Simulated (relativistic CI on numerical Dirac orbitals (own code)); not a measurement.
## Cn40+: computed level list

These numbers are calculated, not measured: Dirac-Coulomb-Breit CI, KLI orbitals optimised for each configuration, model QED (radiative potential, 1s self-energy scaled to tabulated hydrogen-like ionisation energies up to Z = 110 and extrapolated), unscaled Slater integrals (own radial code, finite nucleus).

CI space (outside the closed core [Kr] 4d10 4f14): 5s2.5p6.5d4, 5s2.5p6.5d3.5f, 5s2.5p5.5d5, 5s2.5p6.5d3.5g, 5s2.5p6.5d3.6s, 5s2.5p5.5d4.5f, 5s.5p6.5d5, 5s2.5p6.5d2.5f.6s, 5s2.5p6.5d3.6p, 5s2.5p5.5d4.5g, 5s.5p6.5d4.5f, 5s2.5p6.5d2.5f.5g, 5s2.5p6.5d2.6s.6p, 5s2.5p6.5d3.6d, 5s2.5p6.5d3.7s, 5s2.5p6.5d2.6s2, 5s2.5p6.5d.5f.6s2, 5s2.5p6.5d.5g.6s2, 5s2.5p5.5d2.5f.6s2, 5p6.5d6, 5p5.5d7, 5p5.5d6.5f. Double excitations out of closed p, d and f shells are left out; levels of such configurations are missing from the list, as are those of other unlisted configurations, and high levels can miss mixing partners. These lack a partner that the ground configuration has and come out too high: 5s2.5p5.5d4.5g.

The lowest level is 5s2.5p6.5d4 3P_0, with 61 % of that term; Hund's rules for 5s2.5p6.5d4 give 5D with J = 0, of which the calculation keeps J, while another term leads.

| No. | Configuration | Term | J | E (cm⁻¹) | % | Lifetime (s) |
| --- | --- | --- | --- | --- | --- | --- |
| 1 | 5s2.5p6.5d4 | 3P | 0 | 0 | 61 |  |
| 2 | 5s2.5p6.5d4 | 5D | 1 | 293665 | 54 | 1.69e-06 |
| 3 | 5s2.5p6.5d4 | 3F | 4 | 328531 | 27 |  |
| 4 | 5s2.5p6.5d4 | 5D | 2 | 338183 | 25 | 2.84e-04 |
| 5 | 5s2.5p6.5d4 | 3F | 3 | 345608 | 31 | 2.63e-02 |
| 6 | 5s2.5p6.5d4 | 5D | 2 | 611734 | 59 | 1.01e-06 |
| 7 | 5s2.5p6.5d4 | 5D | 0 | 614068 | 67 | 7.63e-07 |
| 8 | 5s2.5p6.5d4 | 3H | 4 | 622369 | 40 | 1.68e-06 |
| 9 | 5s2.5p6.5d4 | 5D | 3 | 626020 | 47 | 1.68e-06 |
| 10 | 5s2.5p6.5d4 | 3H | 5 | 637144 | 65 | 3.46e-06 |
| 11 | 5s2.5p6.5d4 | 1I | 6 | 646797 | 56 | 1.79e-03 |
| 12 | 5s2.5p6.5d4 | 3D | 1 | 652229 | 46 | 1.85e-06 |
| 13 | 5s2.5p6.5d4 | 3F | 3 | 658720 | 45 | 2.68e-06 |
| 14 | 5s2.5p6.5d4 | 3G | 4 | 663487 | 50 | 8.42e-06 |
| 15 | 5s2.5p6.5d4 | 3F | 2 | 667752 | 34 | 5.51e-06 |
| 16 | 5s2.5p6.5d4 | 3F | 2 | 706008 | 53 | 1.56e-06 |
| 17 | 5s2.5p6.5d4 | 3F | 4 | 715829 | 64 | 5.69e-06 |
| 18 | 5s2.5p6.5d4 | 1D | 2 | 754226 | 51 | 2.42e-05 |
| 19 | 5s2.5p6.5d4 | 1S | 0 | 805582 | 56 | 5.53e-06 |
| 20 | 5s2.5p6.5d4 | 5D | 4 | 943321 | 43 | 8.42e-07 |
| 21 | 5s2.5p6.5d4 | 3F | 3 | 946422 | 38 | 7.58e-07 |
| 22 | 5s2.5p6.5d4 | 3D | 1 | 961912 | 44 | 6.27e-07 |
| 23 | 5s2.5p6.5d4 | 3G | 5 | 965319 | 65 | 1.50e-06 |
| 24 | 5s2.5p6.5d4 | 3H | 6 | 967234 | 56 | 1.82e-06 |
| 25 | 5s2.5p6.5d4 | 3F | 2 | 988762 | 45 | 9.87e-07 |
| 26 | 5s2.5p6.5d4 | 3D | 3 | 993807 | 35 | 1.30e-06 |
| 27 | 5s2.5p6.5d4 | 1S | 0 | 1013072 | 65 | 1.65e-06 |
| 28 | 5s2.5p6.5d4 | 3P | 1 | 1034364 | 86 | 1.07e-06 |
| 29 | 5s2.5p6.5d4 | 3F | 3 | 1035473 | 63 | 1.47e-06 |
| 30 | 5s2.5p6.5d4 | 1G | 4 | 1038414 | 61 | 1.43e-06 |
| 31 | 5s2.5p6.5d4 | 1D | 2 | 1046270 | 51 | 1.50e-06 |
| 32 | 5s2.5p6.5d4 | 3F | 4 | 1295951 | 45 | 6.16e-07 |
| 33 | 5s2.5p6.5d4 | 1D | 2 | 1321781 | 29 | 6.02e-07 |
| 34 | 5s2.5p6.5d4 | 3P | 0 | 1393634 | 57 | 5.15e-07 |
| 35 | 5p5.5d5(2D) | 3F° | 4 | 1666817 | 29 | 6.97e-11 |
| 36 | 5p5.5d5(2D) | 3P° | 2 | 1686043 | 23 | 6.38e-11 |
| 37 | 5p5.5d5(2D) | 3D° | 3 | 1721334 | 29 | 6.23e-11 |
| 38 | 5p5.5d5(2F) | 3D° | 1 | 1769945 | 31 | 2.22e-12 |
| 39 | 5p5.5d5(6S) | 7P° | 4 | 1945949 | 34 | 7.24e-11 |
| 40 | 5s2.5p5.5d5 | 5P° | 3 | 1971848 | 21 | 5.05e-11 |
| 41 | 5d3(2D).5f | 3H° | 4 | 1973549 | 38 | 5.18e-10 |
| 42 | 5p5.5d5(4D) | 5P° | 2 | 1974211 | 19 | 2.72e-11 |
| 43 | 5p5.5d5(4D) | 5F° | 5 | 1974581 | 33 | 6.25e-11 |
| 44 | 5p5.5d5(2G) | 3H° | 6 | 1980285 | 38 | 8.53e-11 |
| 45 | 5p5.5d5(4D) | 5P° | 1 | 1985241 | 31 | 7.53e-11 |

Energies count from the lowest computed level; ° marks odd parity; lifetimes are radiative, by E1, M1, E2, M2, E3 decay to levels of this space only; some are left blank where a channel outside the calculation adds to the decay or the decay crosses a small, uncertain gap. Percentages are summed over parent terms; the parents shown are those of the largest component, closed shells are left out there.

The mean weight of the leading LS term, summed over parents, in these 45 levels is 45 %, and that of the leading jj configuration (from the same eigenvectors) 97 %, so jj coupling describes them better and the LS labels are nominal.

At this charge energies of transitions that change n are usually good to better than 1 %, and those within a shell (Δn = 0) to a few per cent. Terms inside the open d or f shell come out 10 to 20 % too wide with unscaled integrals.

LS names give the leading component of a level, which can be under half, so a name can repeat, a term be missing and a line seem to break the LS rules.

Timing: the calculation behind this took 17 s (wall time) on one thread of Arm Neoverse V2. The host was shared with other jobs, which can slow a run.
